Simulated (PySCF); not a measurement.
## Potential energy of InAt along the bond

Set-up: PySCF, scalar-relativistic core potentials, basis sets In def2-SVPD with ECP28, At def2-SVPD with ECP60. Energies in eV from In + At in their ground configurations at the same level. State: ¹Σ⁺ (singlet), closed shell.

Curves on a restricted Hartree–Fock reference rise too fast on stretching and do not dissociate correctly.

| R (Å) | RHF-SCS-MP2 | RHF-MP2 |
| --- | --- | --- |
| 2.483 | -2.297 | -2.461 |
| 2.598 | -2.793 | -2.946 |
| 2.714 | -3.065 | -3.207 |
| 2.800 | -3.166 | -3.300 |
| 2.887 | -3.201 | -3.329 |
| 2.974 | -3.189 | -3.309 |
| 3.089 | -3.119 | -3.230 |
| 3.233 | -2.974 | -3.075 |
| 3.407 | -2.753 | -2.844 |
| 3.638 | -2.428 | -2.507 |

Put a parabola through the three lowest points of the RHF-SCS-MP2 curve and estimate Re, k and ωe (reduced mass 74.27 u; 1 eV/Å² = 0.16022 mdyn/Å; ωe = 1302.8·√(k/μ) cm⁻¹).

Through R = 2.8, 2.887, 2.974 Å the second-order coefficient is 3.10 eV/Å², so Re ≈ 2.908 Å, k ≈ 0.995 mdyn/Å and ωe ≈ 151 cm⁻¹. A polynomial fit of higher order to the unrounded RHF-SCS-MP2 energies gives Re = 2.905 Å, k = 0.965 mdyn/Å, ωe = 148 cm⁻¹; anharmonicity and rounding make the difference.

The higher-order fit for each curve: RHF-SCS-MP2: Re = 2.905 Å, ωe = 148 cm⁻¹, De = 3.20 eV; RHF-MP2: Re = 2.891 Å, ωe = 151 cm⁻¹, De = 3.33 eV.

Correlated steps freeze 8 core orbitals. Correlated levels converge slowly with the basis: in double zeta they bind strong bonds too weakly, by up to about 1 eV, and carry superposition errors of some tenths. These are scalar-relativistic numbers at best; spin–orbit coupling would shift them, the dissociation energy most. Where the molecule has an RHF reference, its open-shell atoms are computed with UHF.
